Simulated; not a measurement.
No LXXXIX, configuration [Ne] 3s2 3p2.

All-electron calculation, scalar-relativistic Kohn-Sham, LB94 model potential, spin-polarised, spherical densities, finite nucleus; open shells are filled with parallel spins first (spin-orbit coupling, left out, can overturn this in heavy ions); Fermi nuclear charge, rms radius 5.9 fm (estimated from 0.836 A^(1/3) + 0.57 fm). Program: a radial shooting solver on a logarithmic mesh with Libxc functionals.

Energy parts (eV):
kinetic: 911428.27
electron-nucleus: -1638582.21
Hartree: 45979.92
(The LB94 potential has no energy functional, so no total or exchange-correlation energy is given.)

Orbitals (lengths in bohr, moments of r in powers of bohr; r(max) is where P^2 peaks):
| orbital | occ. | eigenvalue (eV) | <r^4> | <r> | <1/r> | r(max) |
|---|---|---|---|---|---|---|
| 1s up | 1 | -159541.1 | 1.096e-07 | 0.01159 | 150.1 | 0.006624 |
| 1s down | 1 | -159540.6 | 1.096e-07 | 0.01159 | 150.1 | 0.006623 |
| 2s up | 1 | -38135.82 | 0.00001358 | 0.04820 | 35.77 | 0.04062 |
| 2s down | 1 | -38130.84 | 0.00001360 | 0.04822 | 35.75 | 0.04063 |
| 2p up | 3 | -32171.35 | 0.00001365 | 0.04624 | 27.95 | 0.03584 |
| 2p down | 3 | -32164.01 | 0.00001367 | 0.04626 | 27.94 | 0.03585 |
| 3s up | 1 | -15332.56 | 0.0003842 | 0.1186 | 13.92 | 0.1121 |
| 3s down | 1 | -15315.60 | 0.0003831 | 0.1185 | 13.95 | 0.1119 |
| 3p up | 2 | -13632.55 | 0.0004587 | 0.1224 | 11.74 | 0.1157 |
| 3p down | 0 | -13614.30 | 0.0004573 | 0.1222 | 11.77 | 0.1155 |
| 3d up | 0 | -12648.15 | 0.0003154 | 0.1096 | 10.76 | 0.09287 |
| 3d down | 0 | -12641.65 | 0.0003133 | 0.1094 | 10.78 | 0.09262 |
| 4s up | 0 | -8151.650 | 0.004333 | 0.2227 | 7.249 | 0.2249 |
| 4s down | 0 | -8138.425 | 0.004346 | 0.2229 | 7.240 | 0.2250 |

The highest occupied level is 3p up at -13632.6 eV. The spin density at the nucleus is -768 e/bohr^3 (1s -603, 2s 1225, 3s -1390). The density falls to 0.001 e/bohr^3 at r = 0.39 bohr. Spin moment in Bohr magnetons: 2. The electron density at the nucleus is 1.633e+07 e/bohr^3 (large components only). For comparison, the ionisation energy in NIST's Atomic Spectra Database is 15000 eV (theoretical). In exact Kohn-Sham theory the highest level is minus the ionisation energy, but local and semilocal functionals leave it too shallow, through self-interaction and a potential that decays too fast; potentials with the right tail come closer. Summed over all electrons, <r^2> = 0.08858 bohr^2, which gives a Langevin (diamagnetic) susceptibility term of -0.0702 x 10^-6 cm^3/mol.

Time and hardware: the calculation behind this took 0.13 s (wall time) on one thread (processor not recorded).
